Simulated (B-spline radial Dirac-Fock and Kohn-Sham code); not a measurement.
# No¹⁹⁺: L3-M45M45 lines in intermediate coupling

System: nobelium as No¹⁹⁺ in the configuration [Xe] 4f14 5d10 5f3 6s2.

Model: ΔSCF Dirac-Fock with Breit, self-energy and vacuum polarisation, finite nucleus, configuration average. Program: an atomic code on a B-spline grid. The two-hole levels come from diagonalising the Coulomb interaction among the jj configurations; intensities are independent-particle Coulomb rates. Kinetic energies are from the vacuum level. Correlation energy is missing from these numbers. Open outer shells are spectators and are not coupled to the holes.

```
kinetic energy (eV)  J  leading jj holes (weight)  leading LS term (weight)
            11169.1  0                M4M4 (1.00)                ³P0 (0.56)
            11203.6  2                M4M4 (1.00)                ³F2 (0.65)
            11477.5  4                M4M5 (1.00)                ¹G4 (0.83)
            11478.5  1                M4M5 (1.00)                ³P1 (1.00)
            11485.1  2                M4M5 (1.00)                ³P2 (0.51)
            11499.3  3                M4M5 (1.00)                ³F3 (1.00)
            11740.6  0                M5M5 (1.00)                ¹S0 (0.56)
            11770.3  2                M5M5 (1.00)                ¹D2 (0.48)
            11782.5  4                M5M5 (1.00)                ³F4 (0.83)
```

The intensity is shared as follows: 11477.5 eV 47.2 %, 11782.5 eV 25.9 %, 11499.3 eV 8.1 %, 11770.3 eV 7.7 %, 11485.1 eV 6.1 %, 11203.6 eV 2.7 %, 11740.6 eV 1.4 %, 11169.1 eV 0.5 %, 11478.5 eV 0.4 %.

The strongest line, by its leading LS label ¹G4, lies at 11477.5 eV. The mean weight of the leading component is 1.00 in jj and 0.71 in LS coupling, so jj labels describe these levels better.

Values without a named source are computed, but for edge energies of neutral atoms, which are taken from tables.
